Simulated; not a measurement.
Problem. The neptunium ion Np2+, configuration [Hg] 5f5 6p5.75 6f0.25 (fractional occupations, a model configuration). Calculated with a radial shooting solver on a logarithmic mesh with Libxc functionals: Dirac Kohn-Sham, exchange-only B88, spin-unpolarised, spherical densities, finite nucleus; open shells fill j = l - 1/2 first; Fermi nuclear charge, rms radius 5.7436 fm.

Spin-orbit splittings of the eigenvalues, e(l+1/2) - e(l-1/2), with zeta = 2 splitting/(2l+1) and mean radii in bohr:

shell  occ.  splitting (eV)  zeta (eV)  <r> j=l-1/2  <r> j=l+1/2
2p        6            4040       2693      0.04494      0.05530
3p        6           933.4      622.2       0.1359       0.1545
3d       10           188.3      75.33       0.1332       0.1387
4p        6           244.7      163.1       0.3126       0.3494
4d       10           44.86      17.95       0.3456       0.3566
4f       14               ?          ?       0.3449       0.3503
5p        6           58.62      39.08       0.6794       0.7591
5d       10           8.678      3.471       0.8493       0.8779
5f        5          0.8931     0.2552        1.442        1.492
6p     5.75           9.238      6.159        1.628        1.871
6f     0.25         0.02539   0.007255        7.204        7.263

Estimate the 4f splitting.

Solution. 11.80 eV (zeta = 3.371 eV).

Cost: the calculation behind this took 0.2 s (wall time) on one thread of Arm Neoverse V2. The host was shared, so the time is rough.
